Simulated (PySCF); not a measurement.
# Nuclear quadrupole coupling in `C#C[SiH2][SiH2][SiH2]O[SiH3]`

C2H10OSi4.
Atom-mapped SMILES: `[CH:1]#[C:2][SiH2:3][SiH2:4][SiH2:5][O:6][SiH3:7]` (hydrogens: H8 on C1; H9, H10 on Si3; H11, H12 on Si4; H13, H14 on Si5; H15, H16, H17 on Si7)

Structure used (GFN2-xTB), in Å, numbered top down from 1:
```
atom  x, y, z in Å
C1    -4.2684    0.7438    1.1278
C2    -3.1825    0.8959    0.6334
Si3   -1.5046    1.0841   -0.1300
Si4   -0.6758   -0.9800   -0.8160
Si5    1.1556   -1.7561    0.3487
O6     2.3277   -0.6389    0.1627
Si7    3.1205    0.7225   -0.1766
H8    -5.2201    0.6210    1.5609
H9    -0.6775    1.7245    0.9072
H10   -1.6940    2.0785   -1.1992
H11   -1.7494   -1.9900   -0.7662
H12   -0.3804   -0.8861   -2.2614
H13    1.7985   -2.9947   -0.1032
H14    0.9653   -1.8470    1.8025
H15    2.5483    1.2679   -1.4092
H16    4.5183    0.3355   -0.3412
H17    2.9113    1.6312    0.9488
```

Field gradients from the PBE0/pcSseg-1 density (PySCF, non-relativistic), principal values in atomic units, ordered |Vxx| ≤ |Vyy| ≤ |Vzz|:

| atom | Vxx | Vyy | Vzz |
| --- | --- | --- | --- |
| O6 | -0.5428 | -0.6229 | 1.1658 |

Q: Find the asymmetry η = (Vxx − Vyy)/Vzz and the couplings χ = eQV/h (234.96 MHz × Q in barn × V in au), with Q(17O) = −0.0256 b.

A: 
```csv
atom,environment,nucleus,η,χzz (MHz),χxx (MHz),χyy (MHz)
O6,siloxane oxygen,17O,0.07,-7.01,3.27,3.75
```

Q: What is Vzz at O6 in SI units (1 au = 9.71736 × 10²¹ V/m²)?

A: 1.1658 au = 11.328 × 10²¹ V/m².

Q: And the gradient at the other heavy atoms, for which no coupling is worked out here?

A: 
| atom | environment | Vzz (au) | η |
| --- | --- | --- | --- |
| C1 | terminal alkyne carbon | -0.353 | 0.01 |
| C2 | alkyne carbon | -0.340 | 0.01 |
| Si3 | SiH2 silicon | 0.328 | 0.20 |
| Si4 | SiH2 silicon | -0.113 | 0.88 |
| Si5 | oxygen-bound silicon | 0.603 | 0.14 |
| Si7 | oxygen-bound silicon | 0.570 | 0.10 |

Q: What couplings would deuterons (Q(2H) = 0.00286 b) have in place of the hydrogens, at this geometry?

A: 
| atom | bonded to | bond length (Å) | Vzz (au) | η | χzz (kHz) |
| --- | --- | --- | --- | --- | --- |
| H8 | C1 | 1.053 | 0.3862 | 0.00 | 260 |
| H9 | Si3 | 1.473 | 0.1557 | 0.01 | 105 |
| H10 | Si3 | 1.472 | 0.1566 | 0.01 | 105 |
| H11 | Si4 | 1.475 | 0.1580 | 0.01 | 106 |
| H12 | Si4 | 1.478 | 0.1555 | 0.01 | 105 |
| H13 | Si5 | 1.467 | 0.1583 | 0.02 | 106 |
| H14 | Si5 | 1.469 | 0.1561 | 0.02 | 105 |
| H15 | Si7 | 1.464 | 0.1585 | 0.03 | 107 |
| H16 | Si7 | 1.460 | 0.1621 | 0.02 | 109 |
| H17 | Si7 | 1.461 | 0.1605 | 0.02 | 108 |

Isolated species at its GFN2-xTB geometry (one conformer only). GFN2-xTB frequencies show an imaginary mode (27i cm⁻¹), so this geometry is no minimum at that level. GFN2-xTB bond lengths can be off by several hundredths of an ångström, more for odd bonds, and the gradients follow them. These gradients aren't converged with respect to the basis.

The PBE0/pcSseg-1 NMR shielding run behind this (17 atoms in its input) took 49 s of wall time on one thread of Arm Neoverse V1, with a peak memory of 0.86 GiB. The host was shared with other jobs, which can slow a run.
